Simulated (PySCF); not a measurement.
Method: B3LYP-D3(BJ)/def2-TZVP in PySCF. All species are isolated molecules in the gas phase. B3LYP has the VWN-RPA correlation part, as in Gaussian. 

Reference species (SMILES): `[SiH3]/C=C/[SiH3]` (neutral, multiplicity 1).

```yaml
HOMO: -7.82 eV
HOMO–LUMO gap: 6.65 eV
```

Changed species: `C1C[SiH2][SiH2]1`.

Q: Predict the effect on the HOMO and HOMO–LUMO gap.

A: the HOMO rises by 0.58 eV, to -7.24 eV; the HOMO–LUMO gap increases by 0.45 eV, to 7.10 eV.
